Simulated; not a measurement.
Coulomb parameter of the 5f shell of neutral uranium in the model configuration [Rn] 5f2 6d2 7s2, as a second difference U = [E(n + 0.5) + E(n - 0.5) - 2 E(n)] / (0.5)^2 with all orbitals relaxed. "Bare": the charge of the atom changes with n. "Screened": the 6d shell takes up the change at fixed total charge, which measures U(5f,5f) + U(6d,6d) - 2 U(5f,6d). Calculated with a radial shooting solver on a logarithmic mesh with Libxc functionals: scalar-relativistic Kohn-Sham, PBE, spin-unpolarised, spherical densities, finite nucleus; Fermi nuclear charge, rms radius 5.8571 fm.

case                  configuration  E - E(n) (eV)
start              [Rn] 5f2 6d2 7s2          0.000
bare +0.5        [Rn] 5f2.5 6d2 7s2         -2.040
bare -0.5        [Rn] 5f1.5 6d2 7s2          4.506
screened +0.5  [Rn] 5f2.5 6d1.5 7s2         -1.362
screened -0.5  [Rn] 5f1.5 6d2.5 7s2          1.954

U(bare) = 9.866 eV, U(screened by 6d) = 2.370 eV, against the Slater integral F0(5f,5f) = 17.794 eV with frozen orbitals. The step up makes a negative ion, whose loosely bound charge lowers the bare value.

Cost: 5 timed runs behind this needed 0.23 to 0.33 s of wall time each (median 0.25 s), on one thread of Arm Neoverse N1. The hosts were shared with other jobs.
